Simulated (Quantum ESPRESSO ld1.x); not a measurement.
One sound ld1.x (Quantum ESPRESSO 7.5) input for neutral lawrencium gives E = -33551.4443 hartree in 37 iterations:

```
 &input
    zed=103.0,
    iswitch=1,
    rel=0,
    dft='PW',
    config='[Rn] 5f14 7s2 7p1',
    prefix='ld1',
    max_out_wfc=37,
    file_charge='ld1.rho',
 /
```

Changed or added lines, one case at a time, and what came of them:

- xmin=-12.0: usable despite the warning. The mesh starts very near the nucleus, where rounding noise provokes warnings (final residual 1e-14); the energy differs from the default mesh by less than 1e-5 hartree, which is rather the error of the default start.
- tr2=1e-3: inaccurate. The cycle stops early, after 6 iterations, and the energy is off by +0.5395 hartree against the sound run.
- xmin=-1.0: refused. The program stops in ld1_readin with "wrong xmin": xmin is refused above -2.
- rel=2 relpert=.true.: refused. The program stops in ld1_readin with "perturbative SO-splitting for AE calculations with rel=0 only": the perturbative correction needs rel = 0.
- lsd=2: refused. The program stops in ld1_readin with "lsd not correct": lsd takes 0 or 1.
- ecut=1: refused. The program stops in ld1_readin with "reading input namelist": the namelist holds a keyword that &input does not know.
- rel=2 lsd=1: refused. The program stops in ld1_readin with "local spin density and spin-orbit not allowed": spin polarisation goes with rel = 0 or 1 alone.
